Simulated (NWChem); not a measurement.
```tsv
	SMILES	formula	geometry optimised at
A	C[Te]Br	CH3BrTe	PBE0/def2-SVP
B	O[SeH]	H2SeO	PBE0/def2-SVP
C	F[SiH](F)I	SiHIF2	PBE0/def2-SVP
D	[BeH][SeH]	BeH2Se	B3LYP/6-31G* (spherical d)
```

**Question.** Rank by dipole moment, lowest first, as NWChem gives it at TPSS/def2-SVP; def2 core potentials past Kr.

**Answer.** D (0.61 D), C (1.17 D), B (1.60 D), A (2.35 D)
